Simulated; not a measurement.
Reactions of CH$_{8}$B$_{2}$Si (`BBC[SiH3]`).

Computed with an electronic-structure code on PBE0-D4/def2-TZVP structures; ΔE is electronic, products minus reactants. CCSD(T)/CBS adds triple-zeta CCSD(T) − MP2 to the extrapolated MP2 energy (def2 sets, frozen cores). This one scheme is used for every species. DFT in def2-TZVPP. For Br, Ga outer-core shells are correlated without core-valence functions, which leaves a few kJ/mol of doubt a bond. Scalar relativity is left out up to krypton. One conformer a species, not always the lowest.

| reaction | CCSD(T)/CBS(def2) (eV) |
| --- | --- |
| `BBC[SiH3]` + HBr → `BBBr` + `C[SiH3]` | ? |
| `BBC[SiH3]` + `CC[O][GaH2]` → `BC[SiH3]` + `[BH2][GaH][O]CC` | -0.03 |
| `BBC[SiH3]` + `CC([SiH3])(Cl)Cl` → `[SiH3]C([SiH3])(Cl)Cl` + `BBCC` | 0.40 |
| `BBC[SiH3]` + `BO[SiH2]S` → `BO[SiH2]B` + `[SiH3]CBS` | -0.14 |
| `BBC[SiH3]` + H–F → `FBC[SiH3]` + BH₃ | -1.53 |

Task: Fill in the missing values. (An estimate is asked.)

Result: Computed: `BBC[SiH3]` + HBr → `BBBr` + `C[SiH3]`: -0.76 eV.

Largest T1 diagnostic: 0.014, for `CC[O][GaH2]`.

Wall times of runs on species here: PBE0-D4/def2-TZVP vibrational analysis (14 runs), 1.2 s to 3.5 min each. They ran on 2 to 4 threads of various AMD EPYC, Arm Neoverse and Intel Xeon processors (where recorded). Some shared hosts; development build.
